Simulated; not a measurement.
Four-centre ligand exchange

Start structure (CH7BOSe, closed shell), relaxed at PBE0-D4/def2-TZVP:

| atom | x (Å) | y (Å) | z (Å) |
| --- | --- | --- | --- |
| B1 | -1.0825 | -0.0100 | 0.0916 |
| O2 | -0.2505 | -0.4019 | 1.0725 |
| C3 | 0.6099 | -1.5079 | 0.9126 |
| H4 | -1.7636 | 0.9505 | 0.3114 |
| H5 | -1.1993 | -0.6686 | -0.9086 |
| H6 | 0.6376 | 2.7994 | -0.4026 |
| Se7 | 0.8770 | 1.8904 | -1.5283 |
| H8 | 0.5109 | -2.1608 | 1.7820 |
| H9 | 0.3723 | -2.0694 | 0.0043 |
| H10 | 1.6427 | -1.1546 | 0.8557 |
| H11 | -0.3545 | 2.3328 | -2.1905 |

The step: CH₅BO ([BH2][O][CH3]) + H₂Se → BH₃Se ([BH2][SeH]) + CH₄O ([CH3][OH]) (still joined by a long B–O bond); bonds formed: B1–Se7, O2–H6; bonds broken: H6–Se7; bonds weakened to dative contacts: B1–O2. Basis: def2-TZVPP and def2-QZVPP; cores frozen in the correlated methods. Filled d shells of the heavier atoms are correlated. The def2 sets are not built for correlating such inner shells, so the correlated values are less sure here. Extrapolation: Hartree–Fock as exp(−7.88 √X), correlation as X^−2.97. Energies below are by CCSD(T) at an estimated basis limit (MP2 extrapolated from triple and quadruple zeta, plus CCSD(T) − MP2 in triple zeta).

Task: What are the electronic barrier and the energy of the step, from the start structure to the end structure? (Judge from chemistry; the value comes from the calculation.)

Result: Computed: Barrier 90.1 kJ/mol; step energy 13.2 kJ/mol (uphill); reverse barrier, their difference, 76.9 kJ/mol. Barrier and step energy count from the start structure, the reverse barrier from the end structure.

The saddle point: One imaginary mode of 1064i cm⁻¹.
| pair | start (Å) | saddle (Å) | end (Å) |
| --- | --- | --- | --- |
| B1–Se7 | 3.17 | 2.28 | 2.02 |
| O2–H6 | 3.63 | 1.38 | 0.97 |
| B1–O2 | 1.34 | 1.49 | 1.64 |
| H6–Se7 | 1.47 | 1.65 | 2.57 |

Zero-point energy (harmonic, PBE0-D4): ZPE is 206.9 kJ/mol at the start and 206.0 kJ/mol at the saddle, so the barrier goes from 90.1 to 89.2 kJ/mol.

No T1 diagnostic of these runs exceeds 0.012.

Labels in which every atom is bracketed show which atoms are joined, not bond orders.

For scale, one of the runs: CCSD(T)/def2-TZVPP, 239 basis functions, launched by `dft run in.yaml --threads 8 --pin off --events-out ev --progress --plain --max-ram 19148MiB`. Hardware: 8 CPU threads of an Intel Xeon 6975P-C, shared host. Wall time 23 s; peak host memory 5.3 GiB.
